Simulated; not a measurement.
Values are calculated unless marked as measured or tabulated.
Question: These are the eigenvalues of the occupied orbitals of an atom or ion with whole-number occupations (hartree). Code: a radial shooting solver on a logarithmic mesh with Libxc functionals. Model: scalar-relativistic Kohn-Sham, MS2 meta-GGA, spin-polarised, spherical densities, finite nucleus; meta-GGA in the generalised Kohn-Sham scheme; Fermi nuclear charge, rms radius of each element as measured or else 0.836 A^(1/3) + 0.57 fm.

1s up: -4376.618
1s down: -4376.618
2s up: -822.2510
2s down: -822.2498
2p up: -680.6920
2p down: -680.6908
3s up: -208.5649
3s down: -208.5550
3p up: -169.2881
3p down: -169.2762
3d up: -135.6971
3d down: -135.6864
4s up: -53.64207
4s down: -53.63388
4p up: -40.79135
4p down: -40.78399
4d up: -28.00614
4d down: -27.99620
4f up: -14.56344
4f down: -14.54709
5s up: -11.96201
5s down: -11.92290
5p up: -7.99884
5p down: -7.94458
5d up: -3.84414
5d down: -3.76611
6s up: -1.81801
6s down: -1.73694
6p up: -0.87304
6p down: -0.79953
7s up: -0.16304
5f up: -0.14790
6d up: -0.08441

Which element is it, and in what charge state? The configuration may be excited. Open shells, if any, are filled with parallel spins first.

Answer: Z = 93, neptunium, charge 0: Np in [Rn] 5f4 6d2 7s1. The list shows which subshells hold electrons but not how many an open one holds; the 1s level, -4376.6 hartree, gives Z - s = 93.6 by -(Z - s)^2/2, which with screening and relativity narrows Z to a few neighbours, and the depths of the outer levels then fix element, charge and occupations together.

Timing: the calculation behind this took 0.3 s on one thread of Arm Neoverse V2. The host was shared, so the time is rough.
